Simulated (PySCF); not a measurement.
C4H7Cl, SMILES CC(C)=CCl.

Coordinates come from a PBE0-D3(BJ)/def2-SVP optimisation.

Two levels are set side by side: PBE/def2-TZVP (PySCF) and CAM-B3LYP/def2-TZVP (PySCF). Same geometry, gas phase. Differences are taken from unrounded values.

```csv
quantity,CAM-B3LYP,PBE,PBE minus CAM-B3LYP
orbital gap (eV),9.43,4.89,-4.54
highest occupied level (eV),-8.13,-5.70,2.42
lowest empty level (eV),1.30,-0.81,-2.12
dipole moment (D),1.95,1.82,-0.13
mean polarisability (bohr³),62.1,64.5,2.4
```

PBE's occupied levels lie high since its potential decays too fast outside the molecule; exact exchange lowers them and widens the gap. Loosely held outer electrons make PBE densities more polarisable. Differences between two approximate levels are no errors against the true value.

Rough cost on one machine, each run with all the roots and properties that it gave: CAM-B3LYP against PBE within a factor of 2.
